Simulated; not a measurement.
PBE against PBE0 for [Cl2GeH]+. Each level is taken at its own relaxed geometries (where no basis is named, def2-TZVP; DFT functionals carry a dispersion term only where D3 is named).

The structure compared is the lowest at PBE0 among those that both levels reach and that pass the checks made (modes over 15 cm⁻¹, clear bonding, no singlet with degenerate open orbitals and, where defined, T1 under 0.022 for singlets or 0.03 for open shells and <S²> within 0.1 of the pure value). Its geometry at PBE0:

```xyz
4

Cl    -0.9282    -1.7411     0.0037
Ge     0.1467    -0.0017    -0.0010
Cl    -0.8866     1.7626     0.0092
H      1.6681    -0.0198    -0.0118
```
Charge +1, spin multiplicity 1.

```csv
quantity,PBE,r2SCAN,B3LYP (VWN5),PBE0
triplet above singlet (kcal/mol),___,58.9,59.4,62.2
mean Cl–Ge bond of the singlet (Å),___,2.046,2.062,2.045
mean Ge–H bond of the singlet (Å),___,1.519,1.525,1.522
highest mode of the singlet (cm⁻¹),___,2212,2190,2224
harmonic zero-point energy of the singlet (kcal/mol),___,6.47,6.38,6.52
```

Task: Estimate the withheld PBE values from the levels shown.

Result: 
- triplet above singlet (kcal/mol), PBE: 57.3
- mean Cl–Ge bond of the singlet (Å), PBE: 2.066
- mean Ge–H bond of the singlet (Å), PBE: 1.535
- highest mode of the singlet (cm⁻¹), PBE: 2130
- harmonic zero-point energy of the singlet (kcal/mol), PBE: 6.20

PBE − PBE0: triplet above singlet (kcal/mol) -4.9; mean Cl–Ge bond of the singlet (Å) +0.021; mean Ge–H bond of the singlet (Å) +0.014; highest mode of the singlet (cm⁻¹) -95; harmonic zero-point energy of the singlet (kcal/mol) -0.32.

Energy differences are electronic, without zero-point terms. Open shells are unrestricted. Singlets are unrestricted at PBE, r2SCAN, B3LYP (VWN5), PBE0. Only some starts were tried; other isomers or loose complexes may lie lower. Modes are matched by rank, not by symmetry. The multiplicity alone is fixed; the levels may sit in different spatial states. 

PBE0 is itself an approximate functional, so these are differences between two approximations. Differences are taken before rounding.
Like structures have the same bonds, angles within 12° and torsions within 30°; open shells and d-metal species must also agree within 0.045 Å and 12 % in the top mode, and such a diatomic may not be both longer by over 0.015 Å and stiffer by over 3 % at one level, to screen out the grossest mismatches of electronic state.
Bonds are judged by distance (1.2 times the sum of covalent radii, 1.32 for bridging hydrogen, 1.5 where pieces are held stiffly; atoms across a flat four-ring of two O, N, S or halogen bridges, and doubly bridged s-block atoms, are not joined).
